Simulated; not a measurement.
Program: an electronic-structure code. Geometries: PBE0-D4/def2-TZVP. ΔE: electronic, gas phase. CCSD(T)/CBS adds triple-zeta CCSD(T) − MP2 to the extrapolated MP2 energy (def2 sets, frozen cores). This one scheme is used for every species. DFT in def2-TZVPP. Each species was taken in one conformer, which may not be the lowest.

Consider the ligand exchange at a B–C bond: `CBN[SiH3]` + `BN` → `BNBN[SiH3]` + CH₄.

```tsv
level	ΔE (kJ/mol)	difference from CCSD(T)/CBS
r2SCAN-D4	-73.9	0.9
PBE0-D4	-72.2	2.6
PBE	-67.5	7.3
PBE0	-69.4	5.4
SCS-MP2/def2-TZVPP	-75.5	-0.7
CCSD/def2-TZVPP	-74.0	0.8
CCSD(T)/def2-TZVPP	-74.6	0.2
HF/def2-QZVPP	-76.7	-1.9
MP2/def2-QZVPP	-76.2	-1.4
SCS-MP2/def2-QZVPP	-75.7	-0.9
CCSD(T)/CBS	-74.8	0
```

Largest T1 diagnostic among the species: 0.013.

The D4 term adds −5.0 kJ/mol with B3LYP and −2.8 kJ/mol with PBE0; it sums over pairs of atoms, weighted by their polarisabilities, and B3LYP, whose exchange is more repulsive, gets the larger term.

B3LYP here is the variant with VWN-RPA as its local correlation; programs differ in this.

CCSD(T)/CBS has its own doubt, a few kJ/mol and more with outer-core shells, so smaller differences from it don't rank the levels.

Wall times of runs on species here (5 to 13 atoms): PBE0-D4/def2-TZVPP single point (4 runs), 0.25 to 3.9 s each; CCSD(T)/def2-TZVPP single point (4 runs), 0.55 s to 7.4 min each. They ran on 2 to 4 threads of Arm Neoverse V2 (where recorded). Some hosts were shared with other jobs. The program was a development build.
